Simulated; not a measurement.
The numbers below are computed, except where a source is named.
Problem. These are the eigenvalues of the occupied orbitals of an atom or ion with whole-number occupations (hartree). Code: a radial shooting solver on a logarithmic mesh with Libxc functionals. Model: Dirac Kohn-Sham, PBE, spin-unpolarised, spherical densities, finite nucleus; Fermi nuclear charge, rms radius of each element as measured or else 0.836 A^(1/3) + 0.57 fm.

1s1/2: -4181.128
2s1/2: -811.3526
2p1/2: -784.4203
2p3/2: -651.0837
3s1/2: -234.1520
3p1/2: -221.7807
3p3/2: -190.9957
3d3/2: -171.1218
3d5/2: -164.8214
4s1/2: -87.40241
4p1/2: -81.79777
4p3/2: -73.36833
4d3/2: -64.36363
4d5/2: -62.75023
4f5/2: -51.08605
4f7/2: -50.64038

Which element is it, and in what charge state? The configuration may be excited. Open shells, if any, fill j = l - 1/2 first.

Solution. Z = 91, protactinium, charge +34: Pa34+ in [Kr] 4d10 4f11. The list shows which subshells hold electrons but not how many an open one holds; the 1s level, -4181.1 hartree, gives Z - s = 91.4 by -(Z - s)^2/2, which with screening and relativity narrows Z to a few neighbours, and the depths of the outer levels then fix element, charge and occupations together.

The calculation behind this took 5.3 s of wall time on one thread (processor not recorded).
